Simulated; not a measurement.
Cr II, 23 electrons, occupied as [Ar] 3d4 4s1 (not the ground configuration).

Calculated with a radial shooting solver on a logarithmic mesh with Libxc functionals: Dirac Kohn-Sham, PBE, spin-unpolarised, spherical densities, finite nucleus; open shells are shared between the two j in proportion to 2j + 1; Fermi nuclear charge, rms radius 3.6452 fm.

Energy parts (Ry):
part                       energy
total                 -2100.49380
kinetic                2125.21446
electron-nucleus      -4996.98260
Hartree                 867.87347
exchange-correlation    -96.59913

Orbitals (lengths in bohr, moments of r in powers of bohr; <r^-3> diverges for s and p1/2):
[
 {"orbital": "1s1/2", "occ.": "2", "eigenvalue (Ry)": "-433.0307", "<r^-3>": "-", "<r>": "0.06355", "<1/r>": "23.88"},
 {"orbital": "2s1/2", "occ.": "2", "eigenvalue (Ry)": "-49.92444", "<r^-3>": "-", "<r>": "0.2929", "<1/r>": "5.068"},
 {"orbital": "2p1/2", "occ.": "2", "eigenvalue (Ry)": "-42.52308", "<r^-3>": "-", "<r>": "0.2579", "<1/r>": "5.007"},
 {"orbital": "2p3/2", "occ.": "4", "eigenvalue (Ry)": "-41.88765", "<r^-3>": "354.4", "<r>": "0.2608", "<1/r>": "4.931"},
 {"orbital": "3s1/2", "occ.": "2", "eigenvalue (Ry)": "-6.31080", "<r^-3>": "-", "<r>": "0.8975", "<1/r>": "1.575"},
 {"orbital": "3p1/2", "occ.": "2", "eigenvalue (Ry)": "-4.25382", "<r^-3>": "-", "<r>": "0.9512", "<1/r>": "1.448"},
 {"orbital": "3p3/2", "occ.": "4", "eigenvalue (Ry)": "-4.17790", "<r^-3>": "42.62", "<r>": "0.9599", "<1/r>": "1.431"},
 {"orbital": "3d3/2", "occ.": "1.6", "eigenvalue (Ry)": "-1.01872", "<r^-3>": "3.355", "<r>": "1.272", "<1/r>": "1.064"},
 {"orbital": "3d5/2", "occ.": "2.4", "eigenvalue (Ry)": "-1.01198", "<r^-3>": "3.305", "<r>": "1.278", "<1/r>": "1.060"},
 {"orbital": "4s1/2", "occ.": "1", "eigenvalue (Ry)": "-0.83816", "<r^-3>": "-", "<r>": "2.918", "<1/r>": "0.4459"},
 {"orbital": "4p1/2", "occ.": "0", "eigenvalue (Ry)": "-0.51954", "<r^-3>": "-", "<r>": "3.640", "<1/r>": "0.3528"},
 {"orbital": "4p3/2", "occ.": "0", "eigenvalue (Ry)": "-0.51493", "<r^-3>": "2.609", "<r>": "3.666", "<1/r>": "0.3500"}
]

The highest occupied level is 4s1/2 at -11.404 eV. The density falls to 0.001 e/bohr^3 at r = 4.03 bohr. The electron density at the nucleus is 1.144e+04 e/bohr^3.

Cost: the run behind this took 0.11 s of wall time on one thread (processor not recorded).
